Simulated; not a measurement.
Reactions of Br2H2InN (`[NH2][In]([Br])[Br]`).

Isolated molecules relaxed with PBE0-D4/def2-TZVP; ΔE leaves out vibrations. CCSD(T)/CBS is the MP2 limit (def2-TZVPP, def2-QZVPP) plus CCSD(T) − MP2 in def2-TZVPP, frozen cores. This one scheme is used for every species, atoms too. Functionals use def2-TZVPP. Open shells (•) are unrestricted, without spin–orbit coupling. Spin–orbit coupling would lower the free atoms: clearly for Br; strongly for In. Elements past krypton have def2 core potentials. Bonds to Br, In are less sure, by a few kJ/mol each and by 10 to 20 or more in all where they break to atoms, as the def2 sets lack core-valence functions. Scalar relativity is left out up to krypton. One conformer a species, not always the lowest.

| reaction | CCSD(T)/CBS(def2) (kcal/mol) |
| --- | --- |
| `[NH2][In]([Br])[Br]` + H–F → `[NH2][In]([F])[Br]` + HBr | ? |
| `[NH2][In]([Br])[Br]` + H₂ → `[NH2][InH][Br]` + HBr | 26.6 |
| `[NH2][In]([Br])[Br]` + H₂O → `[OH][In]([Br])[Br]` + NH₃ | -2.3 |
| `[NH2][In]([Br])[Br]` → 2 Br• + 2 H• + In• + N• | 395.2 |
| `[NH2][In]([Br])[Br]` → Br• + `[NH2][In][Br]`• | 86.5 |
| `[NH2][In]([Br])[Br]` + CH₄ → `[CH3][In]([NH2])[Br]` + HBr | 34.7 |
| `[NH2][In]([Br])[Br]` + HBr → `[Br][In]([Br])[Br]` + NH₃ | ? |
| `[NH2][In]([Br])[Br]` + `SS` → `S[S][In]([Br])[Br]` + NH₃ | ? |
| `[NH2][In]([Br])[Br]` + H–F → `[F][In]([Br])[Br]` + NH₃ | -7.4 |
| `[NH2][In]([Br])[Br]` + HCl → `[Cl][In]([Br])[Br]` + NH₃ | -22.3 |

**Question.** Fill in the missing values. (Estimate.)

**Answer.** The calculation gave: `[NH2][In]([Br])[Br]` + H–F → `[NH2][In]([F])[Br]` + HBr: +19.7 kcal/mol; `[NH2][In]([Br])[Br]` + HBr → `[Br][In]([Br])[Br]` + NH₃: -27.5 kcal/mol; `[NH2][In]([Br])[Br]` + `SS` → `S[S][In]([Br])[Br]` + NH₃: -17.3 kcal/mol.

Largest T1 diagnostic: 0.016, for `[NH2][In][Br]`•.

Wall-clock times of runs on species here (2 to 9 atoms): PBE0-D4/def2-TZVPP single point (18 runs), 0.05 to 11 s each on 2 to 4 threads; PBE0-D4/def2-TZVP vibrational analysis (18 runs), 0.15 s to 7.3 min each on 2 to 4 threads, plus one NVIDIA H100 GPU for one of the runs. They ran on various AMD EPYC, Arm Neoverse and Intel Xeon processors (where recorded). Some hosts and some GPUs were shared, so the times are rough. The program was a development build.
